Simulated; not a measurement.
Reaction (redistribution): `CS[SiH](N)Cl` + `C[O][GeH]([OH])[F]` → `CO[SiH](Cl)SC` + `[NH2][GeH]([OH])[F]`

Isolated molecules relaxed with PBE0-D4/def2-TZVP; ΔE leaves out vibrations. CCSD(T)/CBS adds triple-zeta CCSD(T) − MP2 to the extrapolated MP2 energy (def2 sets, frozen cores). Functionals use def2-TZVPP. For Ge outer-core shells are correlated without core-valence functions, which leaves a few kJ/mol of doubt a bond. Scalar relativity is left out up to krypton. Each species was taken in one conformer, which may not be the lowest.

```tsv
level	ΔE (eV)
PBE0-D4	-0.18
B2PLYP	-0.19
PBE	-0.17
PBE0	-0.19
CCSD/def2-TZVPP	-0.20
HF/def2-QZVPP	-0.21
HF/CBS(def2)	-0.21
MP2/CBS(def2)	-0.20
```

(1) What does CCSD(T)/CBS give? (Best estimate.)

Largest T1 diagnostic among the species: 0.012.

Answers

(1) The calculation gave: -0.20 eV. The listed levels differ from it by 0.02, 0.01, 0.03, 0.01, 0.00, -0.01, -0.01, 0.00 eV.

CCSD(T)/CBS has its own doubt, a few kJ/mol and more with outer-core shells, so smaller differences from it don't rank the levels.

Wall times of runs on species here: PBE0-D4/def2-TZVP vibrational analysis (2 runs), 2.5 to 2.6 min each. They ran on 2 to 4 threads of Arm Neoverse V1 or Arm Neoverse V2. Shared hosts; development build.
